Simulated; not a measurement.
H$_{8}$Ga$_{2}$N$_{2}$, singlet, at a GFN2-xTB geometry (such geometries of metal compounds can be far from the true shape); HF/STO-3G.

The input:
Input:
```yaml
crystal:
  periodic: [false, false, false]
  atoms:
    - {symbol: Ga, position_ang: [1.43325674, -0.04914120, -0.01242721]}
    - {symbol: Ga, position_ang: [-1.43330578, 0.04905814, 0.00469389]}
    - {symbol: N, position_ang: [0.04892703, 1.42856293, -0.00184163]}
    - {symbol: H, position_ang: [0.06542587, 2.05140408, -0.81181597]}
    - {symbol: H, position_ang: [0.07482363, 2.04206859, 0.81518357]}
    - {symbol: H, position_ang: [2.19582426, -0.06052477, 1.32822993]}
    - {symbol: H, position_ang: [2.14622730, -0.08849423, -1.37917965]}
    - {symbol: N, position_ang: [-0.04875191, -1.42826630, 0.02946082]}
    - {symbol: H, position_ang: [-0.07543448, -2.06835750, -0.76667550]}
    - {symbol: H, position_ang: [-0.06420360, -2.02407951, 0.85973660]}
    - {symbol: H, position_ang: [-2.17881498, 0.08933648, 1.35435831]}
    - {symbol: H, position_ang: [-2.16355380, 0.05914519, -1.35343865]}
basis:
  gaussian:
    orbitals: STO-3G
    symmetry_tolerance_ang: 0.01
hamiltonian:
  xc: hf
```

### Question
What does the program print? Leave out banner, timings and long lists.

### Answer

```
Functional definition: HF
625 factors; integrals over basis functions are off by at most 1.4e-4 eV
mean field evaluation 1: about -106504.9896 eV, gradient 1.5e1 eV
mean field evaluation 2: about -106505.0647 eV, gradient 1.5e1 eV
mean field evaluation 4: about -106506.5773 eV, gradient 1.6e0 eV
mean field evaluation 8: about -106506.6027 eV, gradient 3.2e-4 eV
mean field -106506.60247741 eV, -3914.0454482767 hartree, gradient 1.6e-5 eV, S^2 0.000000; 0 other end points of the search recorded, 0 dependent functions left out
reference -106506.60247741 eV, -3914.0454482767 hartree; 42, 42 occupied and 12, 12 virtual orbitals, 625 factors
Total energy: -106506.60247741 eV, -3914.0454482767 hartree
```
